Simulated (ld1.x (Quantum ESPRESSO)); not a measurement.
## Zr: TM semilocal pseudisation with LDA (PZ), scalar-relativistic reference atom.

```
Element                 : Zr (Z = 40)
Generator               : ld1.x (Quantum ESPRESSO) 7.5
Type                    : norm-conserving Troullier–Martins (semilocal form)
Functional              : LDA (PZ)
Relativity              : scalar-relativistic
Frozen core             : [Ar] 3d10
Valence charge          : 12
Reference configuration : 4s2 4p6 4d3 5s1 5p0
Partial waves           : 4s (bound): rc 1.40 bohr; 4p (bound): rc 1.70 bohr; 4d (bound): rc 2.40 bohr
Local potential         : the d channel
Core correction         : none
```

Occupied shells without a wave of their own: 5s. They enter only through the test configuration that unscreens the potential.

All-electron outer shells of the reference configuration (LDA (PZ), scalar-relativistic, ld1.x):

| shell | level (eV) | outermost node (bohr) | outermost maximum (bohr) |
| --- | --- | --- | --- |
| 3p | -315.05 | 0.18 | 0.40 |
| 3d | -172.75 | – | 0.35 |
| 4s | -52.47 | 0.55 | 1.08 |
| 4p | -30.57 | 0.56 | 1.17 |
| 5s | -4.04 | 1.48 | 3.19 |
| 4d | -2.49 | 0.58 | 1.67 |
| 5p | -1.27 | 1.72 | 4.37 |

Estimate the cutoffs (Ry, on a coarse ladder) from which the occupation-weighted sum of valence levels, in a spherical-Bessel basis at the reference potential, stays within 10 and 1 mRy of its value at 400 Ry.

70 Ry and 120 Ry.

Which valence shell sets the plane-wave cutoff?

4s: its level needs 90 Ry to come within 1 mRy, against 60 Ry for 5s.

Tests: 4s2 4p6 4d2 5s2 5p0; 4s2 4p6 4d2 5s1 5p0; 4s2 4p6 4d2 5s0 5p0; 4s2 4p6 4d2.5 5s1.5 5p0; 4s2 4p6 4d1 5s2 5p1; 4s2 4p6 4d2 5s1.5 5p0; 4s2 4p6 4d1 5s2 5p0. Which has the largest error in its energy relative to the reference configuration, and how large is it?

4s2 4p6 4d1 5s2 5p1, with +212 meV (all-electron minus pseudo) on +1.84 eV.

Time and hardware: the calculation behind this took 1.8 s of wall time on one thread (processor not recorded).
